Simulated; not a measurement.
Species: neutral dubnium. Configuration: [Rn] 5f14 6d3 7s2 (the NIST ground configuration).

Calculated with a radial shooting solver on a logarithmic mesh with Libxc functionals: scalar-relativistic Kohn-Sham, PBEsol, spin-unpolarised, spherical densities, point nucleus.

Energy parts (eV):
| part | energy |
|---|---|
| total | -1075138.75 |
| kinetic | 1366275.14 |
| electron-nucleus | -2815818.58 |
| Hartree | 390606.59 |
| exchange-correlation | -16201.89 |

Orbitals (lengths in bohr, moments of r in powers of bohr; r(max) is where P^2 peaks):
orbital  occ.  eigenvalue (eV)    r(max)
1s          2        -162325.9  0.006168
2s          2        -32037.17   0.03865
2p          6        -24995.59   0.03477
3s          2        -8417.589    0.1109
3p          6        -6521.878    0.1176
3d         10        -5232.166   0.09690
4s          2        -2307.949    0.2457
4p          6        -1693.908    0.2704
4d         10        -1202.489    0.2728
4f         14        -721.7921    0.2315
5s          2        -553.6008    0.4950
5p          6        -353.7153    0.5604
5d         10        -180.9977    0.6210
6s          2         -84.4252     1.019
6p          6         -36.8902     1.249
5f         14         -23.3872    0.7221
7s          2          -6.4481     2.628
6d          3          -2.9343     1.833

The highest occupied level is 6d at -2.934 eV. The density falls to 0.001 e/bohr^3 at r = 4.89 bohr.

Run on one thread of a shared host, so times are rough (Arm Neoverse V2): 0.22 s of CPU time, 0.22 s wall, 16 iterations on 2728 mesh points.
